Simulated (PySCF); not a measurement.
PySCF input file for NP, SMILES N#P (connectivity only; charge and spin as stated), charge +1, multiplicity 2, B3LYP/def2-TZVPD. The structure is that of the neutral molecule at r2SCAN-D4/def2-TZVPD; the cation was not relaxed (vertical ionisation). The spin state was assumed, not searched.

```python
import numpy as np
from pyscf import gto, scf, dft, lo
from pyscf.data import radii
from pyscf.prop.polarizability import uks as pol

mol = gto.M(
    atom='''
    N     0.00000000    0.00000000   -1.00716499
    P     0.00000000    0.00000000    0.47001033
    ''',
    basis='def2-TZVPD',
    charge=1,
    spin=1,
    max_memory=1600,
    verbose=4,
)
mf = dft.UKS(mol, xc='b3lyp').density_fit(auxbasis='def2-universal-jkfit')
mf.grids.level = 3
mf.conv_tol = 1e-10
mf.max_cycle = 100
mf.kernel()
fine, coarse = mf.grids, dft.Grids(mol).set(level=1).build(with_non0tab=True)
for _ in range(3):  # follow internal instabilities
    mf.grids = coarse
    mo, _, stable, _ = mf.stability(return_status=True, nroots=4)
    mf.grids = fine
    if stable:
        break
    mf.kernel(mf.make_rdm1(mo, mf.mo_occ))
mf.analyze()

# [left out here: the lines that compute and print the populations, bond orders and multipoles]
```

Program output:

```
PySCF version 2.14.0

[INPUT] verbose = 4
[INPUT] num. atoms = 2
[INPUT] num. electrons = 21
[INPUT] charge = 1
[INPUT] spin (= nelec alpha-beta = 2S) = 1
[INPUT] symmetry False subgroup None
[INPUT] Mole.unit = angstrom
[INPUT] Symbol           X                Y                Z      unit          X                Y                Z       unit  Magmom
[INPUT]  1 N      0.000000000000   0.000000000000  -1.007164990000 AA    0.000000000000   0.000000000000  -1.903265993350 Bohr   0.0
[INPUT]  2 P      0.000000000000   0.000000000000   0.470010330000 AA    0.000000000000   0.000000000000   0.888190799416 Bohr   0.0

nuclear repulsion = 37.614768128268
number of shells = 28
number of NR pGTOs = 121
number of NR cGTOs = 80
basis = def2-TZVPD
ecp = {}


******** <class 'pyscf.df.df_jk.DFUKS'> ********
method = DFUKS
initial guess = minao
damping factor = 0
level_shift factor = 0
DIIS = <class 'pyscf.scf.diis.CDIIS'>
diis_start_cycle = 1
diis_space = 8
diis_damp = 0
SCF conv_tol = 1e-10
SCF conv_tol_grad = None
SCF max_cycles = 100
direct_scf = False
number electrons alpha = 11  beta = 10
XC library pyscf.dft.libxc version 7.1.2
    S. Lehtola, C. Steigemann, M. J. T. Oliveira, and M. A. L. Marques,  SoftwareX 7, 1–5 (2018)
XC functionals = b3lyp
    P. J. Stephens, F. J. Devlin, C. F. Chabalowski, and M. J. Frisch,  J. Phys. Chem. 98, 11623 (1994)
radial grids:
    Treutler-Ahlrichs [JCP 102, 346 (1995); DOI:10.1063/1.469408] (M4) radial grids

becke partition: Becke, JCP 88, 2547 (1988); DOI:10.1063/1.454033
pruning grids: <function nwchem_prune>
grids dens level: 3
symmetrized grids: False
atomic radii adjust function: <function treutler_atomic_radii_adjust>
small_rho_cutoff = 0
Set gradient conv threshold to 1e-05
tot grids = 33088
******** <class 'pyscf.df.df.DF'> ********
auxbasis = def2-universal-jkfit
init E= -396.173590039185
  alpha nocc = 11  HOMO = -0.338451141988812  LUMO = -0.117735469423365
  beta  nocc = 10  HOMO = -0.362191746050217  LUMO = -0.338451141988811

WARN: HOMO -0.338451141988812 >= LUMO -0.338451141988811

cycle= 1 E= -395.60039788407  delta_E= 0.573  |g|= 0.334  |ddm|= 0.994
  alpha nocc = 11  HOMO = -0.643872288421127  LUMO = -0.409177523207019
  beta  nocc = 10  HOMO = -0.655435973590326  LUMO = -0.525485684631246
  HOMO = -0.643872288421  LUMO = -0.525485684631  gap/eV = 3.22146
cycle= 2 E= -394.996986766116  delta_E= 0.603  |g|= 1.11  |ddm|= 0.926
  alpha nocc = 11  HOMO = -0.698812932302418  LUMO = -0.42008752727049
  beta  nocc = 10  HOMO = -0.686596436189074  LUMO = -0.596186139910749
  HOMO = -0.686596436189  LUMO = -0.596186139911  gap/eV = 2.46019
cycle= 3 E= -395.67571839667  delta_E= -0.679  |g|= 0.105  |ddm|= 0.629
  alpha nocc = 11  HOMO = -0.665152107165045  LUMO = -0.388658724046319
  beta  nocc = 10  HOMO = -0.652515662448132  LUMO = -0.550274161415302
  HOMO = -0.652515662448  LUMO = -0.550274161415  gap/eV = 2.78213
cycle= 4 E= -395.680070970877  delta_E= -0.00435  |g|= 0.0301  |ddm|= 0.0969
  alpha nocc = 11  HOMO = -0.667379653965352  LUMO = -0.386928375399165
  beta  nocc = 10  HOMO = -0.653085357090981  LUMO = -0.542465452853587
  HOMO = -0.653085357091  LUMO = -0.542465452854  gap/eV = 3.01012
cycle= 5 E= -395.681003284673  delta_E= -0.000932  |g|= 0.00886  |ddm|= 0.0389
  alpha nocc = 11  HOMO = -0.669092676480539  LUMO = -0.387371204350276
  beta  nocc = 10  HOMO = -0.652569079893825  LUMO = -0.54065749880121
  HOMO = -0.652569079894  LUMO = -0.540657498801  gap/eV = 3.04527
cycle= 6 E= -395.681258737251  delta_E= -0.000255  |g|= 0.00448  |ddm|= 0.0245
  alpha nocc = 11  HOMO = -0.670677176955683  LUMO = -0.387047439841261
  beta  nocc = 10  HOMO = -0.651755822548096  LUMO = -0.539606697361805
  HOMO = -0.651755822548  LUMO = -0.539606697362  gap/eV = 3.05173
cycle= 7 E= -395.68137543711  delta_E= -0.000117  |g|= 0.00223  |ddm|= 0.0192
  alpha nocc = 11  HOMO = -0.671397635016395  LUMO = -0.386700644808823
  beta  nocc = 10  HOMO = -0.650831586791318  LUMO = -0.539088451156864
  HOMO = -0.650831586791  LUMO = -0.539088451157  gap/eV = 3.04069
cycle= 8 E= -395.681409060875  delta_E= -3.36e-05  |g|= 0.000982  |ddm|= 0.0124
  alpha nocc = 11  HOMO = -0.671920104625679  LUMO = -0.386731031710366
  beta  nocc = 10  HOMO = -0.650814613649102  LUMO = -0.539068652408616
  HOMO = -0.650814613649  LUMO = -0.539068652409  gap/eV = 3.04076
cycle= 9 E= -395.68141221257  delta_E= -3.15e-06  |g|= 0.000197  |ddm|= 0.00416
  alpha nocc = 11  HOMO = -0.671896409711445  LUMO = -0.386691691079041
  beta  nocc = 10  HOMO = -0.650743400377378  LUMO = -0.539030802350581
  HOMO = -0.650743400377  LUMO = -0.539030802351  gap/eV = 3.03985
cycle= 10 E= -395.681412283786  delta_E= -7.12e-08  |g|= 9.8e-05  |ddm|= 0.000625
  alpha nocc = 11  HOMO = -0.671895326306856  LUMO = -0.386701676064554
  beta  nocc = 10  HOMO = -0.650751167281764  LUMO = -0.539039401455288
  HOMO = -0.650751167282  LUMO = -0.539039401455  gap/eV = 3.03983
[...]
MO #72  energy= 4.29532299709378   | 4.33126399697928   occ= 0 | 0
MO #73  energy= 4.48224019493742   | 4.57034864078061   occ= 0 | 0
MO #74  energy= 4.48224019493748   | 4.57034864078064   occ= 0 | 0
MO #75  energy= 4.88928326594199   | 4.98738354239523   occ= 0 | 0
MO #76  energy= 6.87764775321847   | 6.87503249753432   occ= 0 | 0
MO #77  energy= 6.8776477532185    | 6.87503249753434   occ= 0 | 0
MO #78  energy= 7.50206574867567   | 7.51302540546219   occ= 0 | 0
MO #79  energy= 14.69389015041     | 14.6959083918754   occ= 0 | 0
MO #80  energy= 31.3281580040209   | 31.3538170501967   occ= 0 | 0

To work with the spin densities directly, `use mulliken_meta_spin()` only printing them here.

 ** Mulliken spin pop alpha/beta on meta-lowdin orthogonal AOs **
 ** Mulliken Spin Density (per AO)  **
spin_pop of  0 N 1s       -0.00001
spin_pop of  0 N 2s        0.11752
spin_pop of  0 N 3s        0.00092
spin_pop of  0 N 4s        0.00044
spin_pop of  0 N 5s        0.00000
spin_pop of  0 N 6s        0.00005
spin_pop of  0 N 2px       0.10665
spin_pop of  0 N 2py       0.10665
spin_pop of  0 N 2pz       0.67801
spin_pop of  0 N 3px       0.00006
spin_pop of  0 N 3py       0.00006
spin_pop of  0 N 3pz       0.00072
spin_pop of  0 N 4px       0.00001
spin_pop of  0 N 4py       0.00001
spin_pop of  0 N 4pz       0.00008
spin_pop of  0 N 3dxy      0.00000
spin_pop of  0 N 3dyz     -0.00116
spin_pop of  0 N 3dz^2     0.00466
spin_pop of  0 N 3dxz     -0.00116
spin_pop of  0 N 3dx2-y2   -0.00000
spin_pop of  0 N 4dxy     -0.00000
spin_pop of  0 N 4dyz      0.00003
spin_pop of  0 N 4dz^2     0.00047
spin_pop of  0 N 4dxz      0.00003
spin_pop of  0 N 4dx2-y2    0.00000
spin_pop of  0 N 5dxy      0.00000
spin_pop of  0 N 5dyz     -0.00004
spin_pop of  0 N 5dz^2    -0.00004
spin_pop of  0 N 5dxz     -0.00004
spin_pop of  0 N 5dx2-y2   -0.00000
spin_pop of  0 N 4f-3     -0.00000
spin_pop of  0 N 4f-2      0.00000
spin_pop of  0 N 4f-1      0.00022
spin_pop of  0 N 4f+0      0.00071
spin_pop of  0 N 4f+1      0.00022
spin_pop of  0 N 4f+2     -0.00000
spin_pop of  0 N 4f+3     -0.00000
spin_pop of  1 P 1s        0.00001
spin_pop of  1 P 2s        0.00108
spin_pop of  1 P 3s        0.02245
spin_pop of  1 P 4s        0.00110
spin_pop of  1 P 5s        0.00051
spin_pop of  1 P 6s        0.00018
spin_pop of  1 P 2px      -0.00001
spin_pop of  1 P 2py      -0.00001
spin_pop of  1 P 2pz       0.00005
spin_pop of  1 P 3px      -0.10414
spin_pop of  1 P 3py      -0.10414
spin_pop of  1 P 3pz       0.16043
spin_pop of  1 P 4px      -0.00072
spin_pop of  1 P 4py      -0.00072
spin_pop of  1 P 4pz       0.00687
spin_pop of  1 P 5px       0.00003
spin_pop of  1 P 5py       0.00003
spin_pop of  1 P 5pz       0.00172
spin_pop of  1 P 6px      -0.00001
spin_pop of  1 P 6py      -0.00001
spin_pop of  1 P 6pz       0.00017
spin_pop of  1 P 3dxy     -0.00000
spin_pop of  1 P 3dyz     -0.00121
spin_pop of  1 P 3dz^2     0.00118
spin_pop of  1 P 3dxz     -0.00121
spin_pop of  1 P 3dx2-y2   -0.00000
spin_pop of  1 P 4dxy     -0.00000
spin_pop of  1 P 4dyz      0.00021
spin_pop of  1 P 4dz^2     0.00023
spin_pop of  1 P 4dxz      0.00021
spin_pop of  1 P 4dx2-y2   -0.00000
spin_pop of  1 P 5dxy     -0.00000
spin_pop of  1 P 5dyz      0.00001
spin_pop of  1 P 5dz^2     0.00048
spin_pop of  1 P 5dxz      0.00001
spin_pop of  1 P 5dx2-y2   -0.00000
spin_pop of  1 P 4f-3     -0.00000
spin_pop of  1 P 4f-2      0.00000
spin_pop of  1 P 4f-1      0.00007
spin_pop of  1 P 4f+0      0.00003
spin_pop of  1 P 4f+1      0.00007
spin_pop of  1 P 4f+2     -0.00000
spin_pop of  1 P 4f+3     -0.00000
 ** Mulliken Spin Density (per atom)  **
spin density of  0 N =      1.01508
spin density of  1 P =     -0.01508
 ** Mulliken pop alpha/beta on meta-lowdin orthogonal AOs **
 ** Mulliken pop       alpha | beta **
pop of  0 N 1s        0.99996 | 0.99996
pop of  0 N 2s        0.84182 | 0.72430
pop of  0 N 3s        0.00278 | 0.00186
pop of  0 N 4s        0.00095 | 0.00051
pop of  0 N 5s        0.00008 | 0.00008
pop of  0 N 6s        0.00018 | 0.00013
pop of  0 N 2px       0.68077 | 0.57412
pop of  0 N 2py       0.68077 | 0.57412
pop of  0 N 2pz       0.81192 | 0.13390
pop of  0 N 3px       0.00007 | 0.00001
pop of  0 N 3py       0.00007 | 0.00001
pop of  0 N 3pz       0.00083 | 0.00012
pop of  0 N 4px       0.00022 | 0.00021
pop of  0 N 4py       0.00022 | 0.00021
pop of  0 N 4pz       0.00071 | 0.00062
pop of  0 N 3dxy      0.00000 | 0.00000
pop of  0 N 3dyz      0.00287 | 0.00403
pop of  0 N 3dz^2     0.00730 | 0.00264
pop of  0 N 3dxz      0.00287 | 0.00403
pop of  0 N 3dx2-y2    0.00000 | 0.00000
pop of  0 N 4dxy      0.00000 | 0.00000
pop of  0 N 4dyz      0.00025 | 0.00022
pop of  0 N 4dz^2     0.00092 | 0.00045
pop of  0 N 4dxz      0.00025 | 0.00022
pop of  0 N 4dx2-y2    0.00000 | 0.00000
pop of  0 N 5dxy      0.00000 | 0.00000
pop of  0 N 5dyz      0.00043 | 0.00047
pop of  0 N 5dz^2     0.00009 | 0.00012
pop of  0 N 5dxz      0.00043 | 0.00047
pop of  0 N 5dx2-y2    0.00000 | 0.00000
pop of  0 N 4f-3      0.00000 | 0.00000
pop of  0 N 4f-2      0.00000 | 0.00000
pop of  0 N 4f-1      0.00053 | 0.00031
pop of  0 N 4f+0      0.00102 | 0.00031
pop of  0 N 4f+1      0.00053 | 0.00031
pop of  0 N 4f+2      0.00000 | 0.00000
pop of  0 N 4f+3      0.00000 | 0.00000
pop of  1 P 1s        0.99998 | 0.99997
pop of  1 P 2s        0.99753 | 0.99646
pop of  1 P 3s        0.86935 | 0.84690
pop of  1 P 4s        0.00758 | 0.00648
pop of  1 P 5s        0.00083 | 0.00033
pop of  1 P 6s        0.00028 | 0.00010
pop of  1 P 2px       0.99989 | 0.99990
pop of  1 P 2py       0.99989 | 0.99990
pop of  1 P 2pz       0.99993 | 0.99988
pop of  1 P 3px       0.30160 | 0.40575
pop of  1 P 3py       0.30160 | 0.40575
pop of  1 P 3pz       0.43758 | 0.27716
pop of  1 P 4px       0.00523 | 0.00594
pop of  1 P 4py       0.00523 | 0.00594
pop of  1 P 4pz       0.01034 | 0.00347
pop of  1 P 5px       0.00032 | 0.00029
pop of  1 P 5py       0.00032 | 0.00029
pop of  1 P 5pz       0.00278 | 0.00106
pop of  1 P 6px       0.00003 | 0.00004
pop of  1 P 6py       0.00003 | 0.00004
pop of  1 P 6pz       0.00029 | 0.00012
pop of  1 P 3dxy      0.00000 | 0.00000
pop of  1 P 3dyz      0.00689 | 0.00810
pop of  1 P 3dz^2     0.00348 | 0.00230
pop of  1 P 3dxz      0.00689 | 0.00810
pop of  1 P 3dx2-y2    0.00000 | 0.00000
pop of  1 P 4dxy      0.00000 | 0.00000
pop of  1 P 4dyz      0.00068 | 0.00047
pop of  1 P 4dz^2     0.00045 | 0.00022
pop of  1 P 4dxz      0.00068 | 0.00047
pop of  1 P 4dx2-y2    0.00000 | 0.00000
pop of  1 P 5dxy      0.00000 | 0.00000
pop of  1 P 5dyz      0.00002 | 0.00001
pop of  1 P 5dz^2     0.00078 | 0.00030
pop of  1 P 5dxz      0.00002 | 0.00001
pop of  1 P 5dx2-y2    0.00000 | 0.00000
pop of  1 P 4f-3      0.00000 | 0.00000
pop of  1 P 4f-2      0.00000 | 0.00000
pop of  1 P 4f-1      0.00020 | 0.00013
pop of  1 P 4f+0      0.00028 | 0.00025
pop of  1 P 4f+1      0.00020 | 0.00013
pop of  1 P 4f+2      0.00000 | 0.00000
pop of  1 P 4f+3      0.00000 | 0.00000
In total            11.00000 | 10.00000
 [note: PySCF takes these on meta-Lowdin orbitals]
 ** Mulliken atomic charges   ( Nelec_alpha | Nelec_beta ) **
charge of  0N =     -0.06259  (     4.03884      3.02375 )
charge of  1P =      1.06259  (     6.96116      6.97625 )

WARN: System has nonzero charge 1; the dipole moment is origin-dependent.
Location of origin: [0. 0. 0.]

Dipole moment(X, Y, Z, Debye): -0.00000, -0.00000,  2.05346
Mulliken charges [0.141 0.859] spin [0.9562 0.0438]
lowdin charges [-0.1354  1.1354] spin [0.8876 0.1124]
meta_lowdin charges [-0.0626  1.0626] spin [ 1.0151 -0.0151]
bond order N1-P2: Mayer 2.746, Wiberg (Lowdin) 3.704
dipole / D [-0.     -0.      2.0535] traceless quadrupole (Buckingham) / D A [[-1.8431 -0.     -0.    ]
 [-0.     -1.8431 -0.    ]
 [-0.     -0.      3.6861]]
ESP charges [0.037 0.963]
Isotropic polarizability 28.1045552468
Polarizability anisotropy 1.36998848206
```

The calculation finished and met its thresholds.
